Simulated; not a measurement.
Consider the isomerisation: `C#[C][Al]([NH2])[F]` → `N=[C]1[AlH][CH]1F`.

Isolated molecules relaxed with PBE0-D4/def2-TZVP; ΔE leaves out vibrations. CBS: MP2 limit from def2 TZ/QZ plus the TZ coupled-cluster correction, frozen cores. DFT in def2-TZVPP. One conformer a species, not always the lowest.

(1) Is it downhill or uphill in electronic energy at CCSD(T)/CBS, and by how much? (Estimate.)

(2) What do these levels give: r2SCAN-D4, B97M-V, r2SCAN, LC-ωPBE, HF/def2-SVP, CCSD/def2-SVP? (Best estimate.)

(3) What do rigid-rotor, harmonic-oscillator terms from PBE0-D4/def2-TZVP frequencies (298.15 K, 1 bar) make of the CCSD(T)/CBS value? (Best estimate.)

Largest T1 diagnostic among the species: 0.016.

## Answers

(1) The program gave: Uphill: ΔE = +127.1 kcal/mol.

(2) The calculation gave: r2SCAN-D4 116.1, B97M-V 114.5, r2SCAN 116.1, LC-ωPBE 118.8, HF/def2-SVP 130.4, CCSD/def2-SVP 121.8 kcal/mol.

(3) The calculation gave: ΔZPE = -1.8 kcal/mol, ΔH = +124.6 kcal/mol, ΔS = -20 J/(mol·K), ΔG = +126.1 kcal/mol.

From r2SCAN to r2SCAN0 (25 % exact exchange), in def2-TZVPP and without D4, ΔE moves by +3.6 kcal/mol. Leaving LDA and LC-ωPBE aside and taking each functional with its dispersion term where it has one, the values, not all of them listed here, spread over 21.0 kcal/mol, from revPBE-D4 to BHLYP-D4. LDA lies −5.4 kcal/mol from PBE without D4. In def2-TZVPP, CCSD(T) changes the Hartree–Fock value by −10.3 kcal/mol (the triples alone add −2.6 kcal/mol) and MP2 changes it by −5.1 kcal/mol.

Wall-clock times of runs on species here (8 atoms): revPBE-D4/def2-TZVPP single point (2 runs), 2 to 2.5 s each; PBE0-D4/def2-TZVPP single point (2 runs), 3.1 to 3.4 s each; B97M-V/def2-TZVPP single point (2 runs), 8 to 11 s each; PBE0-D4/def2-TZVP vibrational analysis (2 runs), 2.2 to 2.7 min each. They ran on 2 threads of Arm Neoverse V2 or Intel Xeon Platinum 8375C. The hosts were shared with other jobs. The program was a development build.
